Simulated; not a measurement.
Reactions of BH7Si2, SMILES `B[SiH2][SiH3]`.

Isolated molecules relaxed with PBE0-D4/def2-TZVP; ΔE leaves out vibrations. CCSD(T)/CBS adds triple-zeta CCSD(T) − MP2 to the extrapolated MP2 energy (def2 sets, frozen cores). This one scheme is used for every species, atoms too. No spin–orbit coupling; open shells (•) take unrestricted orbitals. Spin–orbit coupling would lower the free atoms: a little for B, Si. def2 core potentials past Kr. Bonds to I are less sure, by a few kJ/mol each and by 10 to 20 or more in all where they break to atoms, as the def2 sets lack core-valence functions. One conformer a species, not always the lowest.

```
                                                                      reaction  CCSD(T)/CBS(def2) (kJ/mol)
                                 `B[SiH2][SiH3]` + `C=O` → `B[SiH2]C=O` + SiH₄                           ?
                           `B[SiH2][SiH3]` + `FCCI` → `BCCI` + `F[SiH2][SiH3]`                        -217
           `B[SiH2][SiH3]` + `CCN[SiH2]Cl` → `BN(CC)[SiH2]Cl` + `[SiH3][SiH3]`                        -153
                                           `B[SiH2][SiH3]` → B• + 7 H• + 2 Si•                        2933
                           `B[SiH2][SiH3]` + `OBCl` → `[SiH3][SiH2]OBCl` + BH₃                         -83
                                     `B[SiH2][SiH3]` + H₂O → `B[SiH2]O` + SiH₄                         -67
`B[SiH2][SiH3]` + `[OH][Al]([Cl])[Cl]` → `B[O][Al]([Cl])[Cl]` + `[SiH3][SiH3]`                           ?
                   `B[SiH2][SiH3]` + `O[SiH2]F` → `F[SiH2]O[SiH2][SiH3]` + BH₃                        -104
                 `B[SiH2][SiH3]` + `NCN[SiH3]` → `[SiH3]B[SiH2][SiH3]` + `NCN`                           ?
                                  `B[SiH2][SiH3]` → `[BH2]`• + `[SiH2][SiH3]`•                         371
```

Task: Fill in the missing values. (Estimate.)

Result: Computed: `B[SiH2][SiH3]` + `C=O` → `B[SiH2]C=O` + SiH₄: +28.2 kJ/mol; `B[SiH2][SiH3]` + `[OH][Al]([Cl])[Cl]` → `B[O][Al]([Cl])[Cl]` + `[SiH3][SiH3]`: -150.7 kJ/mol; `B[SiH2][SiH3]` + `NCN[SiH3]` → `[SiH3]B[SiH2][SiH3]` + `NCN`: +51.5 kJ/mol.

Largest T1 diagnostic: 0.016, for `B[SiH2]C=O`.

Wall-clock times of runs on species here (3 to 15 atoms): PBE0-D4/def2-TZVP relaxation (24 runs), 0.8 to 95 s each on 2 to 4 threads, plus one NVIDIA H100 GPU for one of the runs; PBE0-D4/def2-TZVP vibrational analysis (18 runs), 0.8 s to 3 min each on 2 to 4 threads. They ran on various AMD EPYC, Arm Neoverse and Intel Xeon processors (where recorded). Some hosts and some GPUs were shared, so the times are rough. The program was a development build.
